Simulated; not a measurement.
All-electron atom: the francium ion Fr6+ in [Hg] 6p1. Calculated with a radial shooting solver on a logarithmic mesh with Libxc functionals: Dirac Kohn-Sham, PBE, spin-unpolarised, spherical densities, finite nucleus; open shells fill j = l - 1/2 first; Fermi nuclear charge, rms radius 5.6951 fm.

Normalised radial functions P(r) = r R(r) (large component), r in bohr:

r	6s1/2	6p1/2	6p3/2
0.002521	0.0944	0.0198	0.0055
0.003914	0.1125	0.0319	0.0120
0.006078	0.1195	0.0519	0.0250
0.009437	0.0994	0.0830	0.0493
0.01465	0.0337	0.1247	0.0889
0.02275	-0.0783	0.1614	0.1374
0.03533	-0.1755	0.1473	0.1585
0.05485	-0.1200	0.0202	0.0795
0.08517	0.1351	-0.1820	-0.1188
0.1333	0.2331	-0.1779	-0.2110
0.207	-0.1760	0.1902	0.0890
0.3214	-0.2876	0.2581	0.3031
0.499	0.3950	-0.3351	-0.1931
0.7748	0.2809	-0.3387	-0.4338
1.203	-0.7473	0.5737	0.3579
1.868	-0.8254	0.8627	0.8678
2.9	-0.2238	0.3224	0.4149
4.504	-0.0119	0.0268	0.0449

6s1/2: eigenvalue -89.400 eV, 5 radial nodes at r = 0.0170, 0.0691, 0.178, 0.395, 0.877 bohr, <r> = 1.63 bohr, 90 % of the charge inside 2.29 bohr. 6p1/2: eigenvalue -74.400 eV, 4 radial nodes at r = 0.0574, 0.169, 0.398, 0.928 bohr, <r> = 1.79 bohr, 90 % of the charge inside 2.53 bohr. 6p3/2 (empty): eigenvalue -67.456 eV, 4 radial nodes at r = 0.0667, 0.188, 0.438, 1.02 bohr, <r> = 1.95 bohr, 90 % of the charge inside 2.75 bohr.

Run time: the calculation behind this took 0.18 s of wall time on one thread (processor not recorded).
